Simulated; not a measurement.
Basis-set extrapolation for CH$_{7}$N$_{3}$Si (`N[SiH]1NCN1`) (PBE0-D4/def2-TZVP geometry, frozen core, the Gaussian-basis code of the program). Multiplicity 1, RHF reference.

```json
{"": "HF", "def2-TZVPP": "-494.380835", "def2-QZVPP": "-494.400676"}
{"": "MP2 correlation", "def2-TZVPP": "-0.917169", "def2-QZVPP": "-0.982715"}
{"": "CCSD(T) correlation", "def2-TZVPP": "-0.990216", "def2-QZVPP": "not run"}
```

Energies in hartree. Use E(X) = E(∞) + A·exp(−7.88·√X) for Hartree–Fock and E(X) = E(∞) + B·X^(−2.97) for correlation, with X = 3 and 4, and add CCSD(T) minus MP2 of the smaller set to the MP2 limit.

Question: What is the CCSD(T) energy at the basis-set limit?

Answer: HF limit: -494.400676 + (-0.019841) × 0.13774 = -494.40341. MP2 limit: -0.982715 + (-0.065546) × 0.74074 = -1.03127. Higher-order term: -0.990216 − (-0.917169) = -0.07305. Total: -495.50773 hartree, 3.72 eV below CCSD(T)/def2-TZVPP.

Wall times of runs on this molecule (12 atoms): PBE0-D4/def2-TZVPP single point, 3.5 s; CCSD(T)/def2-TZVPP single point, 3.6 min. They ran on 4 threads of Arm Neoverse V1. The hosts were shared, so the times are rough. The program was a development build.
